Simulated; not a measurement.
Series: mixed sandwiches, spin qubits among them. Gas-phase values, no solvent. Each species was relaxed from one start; no search for lower structures was made at this level. Multiplicities of some members were assumed. In the def2 sets, heavy atoms carry core potentials.

These are PBE-D3(BJ)/def2-TZVP // r2SCAN-D4/def2-SVP in values and carry that method's errors. All candidates: neutral, multiplicity 1.

HOMO: -4.99 eV
HOMO–LUMO gap: 3.21 eV
LUMO: -1.78 eV

Question: Identify which member has these values.
A) CpTi(C7H7) (troticene)
B) CpCo(C4H4)
C) CpY(cot)
D) CpSc(cot)

Answer: D, CpSc(cot). The others give CpCo(C4H4): -4.59 eV, 3.13 eV, -1.46 eV; CpTi(C7H7) (troticene): -4.43 eV, 1.68 eV, -2.75 eV; CpY(cot): -4.93 eV, 3.56 eV, -1.37 eV
